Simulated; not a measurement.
Reactions of `BN(C)[SiH2]F`.

Isolated molecules relaxed with PBE0-D4/def2-TZVP; ΔE leaves out vibrations. CBS: MP2 limit from def2 TZ/QZ plus the TZ coupled-cluster correction, frozen cores. This one scheme is used for every species, atoms too. No spin–orbit coupling; open shells (•) take unrestricted orbitals. Spin–orbit coupling would lower the free atoms: a little for B, C, F, Si. For Ge outer-core shells are correlated without core-valence functions, so the limit isn't a true one: a few kJ/mol of doubt a bond, and 10 to 20 or more in all where bonds break to atoms. Scalar relativity is left out up to krypton. Each species was taken in one conformer, which may not be the lowest.

| reaction | CCSD(T)/CBS(def2) (kJ/mol) |
| --- | --- |
| `BN(C)[SiH2]F` + H₂S → `BN(C)[SiH2]S` + H–F | 88 |
| `BN(C)[SiH2]F` + CH₄ → `BN(C)[SiH2]C` + H–F | ? |
| `BN(C)[SiH2]F` + `[OH][Ge][OH]` → `C[O][Ge][OH]` + `BN[SiH2]F` | 14 |
| `BN(C)[SiH2]F` + `BCS` → `BCS[SiH2]F` + `BNC` | -14 |
| `BN(C)[SiH2]F` → B• + C• + F• + 7 H• + N• + Si• | 4476 |
| `BN(C)[SiH2]F` + `O[Si](O)(O)O` → `O[Si](O)(O)O[SiH2]F` + `BNC` | ? |

(1) Fill in the missing values. (An estimate is asked.)

Largest T1 diagnostic: 0.015, for `C[O][Ge][OH]`.

Results:

(1) The program gave: `BN(C)[SiH2]F` + CH₄ → `BN(C)[SiH2]C` + H–F: +148.1 kJ/mol; `BN(C)[SiH2]F` + `O[Si](O)(O)O` → `O[Si](O)(O)O[SiH2]F` + `BNC`: -73.2 kJ/mol.

Wall times of runs on species here (2 to 15 atoms): PBE0-D4/def2-TZVP relaxation (14 runs), 0.6 s to 3.6 min each on 2 to 4 threads, plus one NVIDIA H100 GPU for one of the runs; PBE0-D4/def2-TZVP vibrational analysis (10 runs), 1.2 s to 4.1 min each on 2 to 4 threads. They ran on various AMD EPYC and Arm Neoverse processors (where recorded). Some hosts and some GPUs were shared with other jobs. The program was a development build.
